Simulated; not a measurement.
Results of a calculation; reference values are marked as such.
P7+, 8 electrons, occupied as [He] 2s2 2p4.

Level of theory: scalar-relativistic Kohn-Sham, TASK exchange with Perdew-Wang LDA correlation, spin-unpolarised, spherical densities, finite nucleus; meta-GGA in the generalised Kohn-Sham scheme; Fermi nuclear charge, rms radius 3.1889 fm (a radial shooting solver on a logarithmic mesh with Libxc functionals).

Energy parts (eV):
part                      energy
total                  -8636.556
kinetic                 8664.015
electron-nucleus      -19182.819
Hartree                 2374.676
exchange-correlation    -492.429

Orbitals (lengths in bohr, moments of r in powers of bohr):
| orbital | occ. | eigenvalue (eV) | <r> |
|---|---|---|---|
| 1s | 2 | -2296.565 | 0.1036 |
| 2s | 2 | -342.1445 | 0.4880 |
| 2p | 4 | -294.2796 | 0.4410 |

The highest occupied level is 2p at -294.28 eV. For comparison, the ionisation energy in NIST's Atomic Spectra Database is 309.6 eV (semi-empirical). In exact Kohn-Sham theory the highest level is minus the ionisation energy, but local and semilocal functionals leave it too shallow, through self-interaction and a potential that decays too fast; potentials with the right tail come closer.

Beside tabulated values, note that spin-unpolarised runs miss the spin-polarisation part of the exchange energy of open shells.

Cost: the calculation behind this took 0.08 s on one thread of Arm Neoverse V2. The host was shared with other jobs.
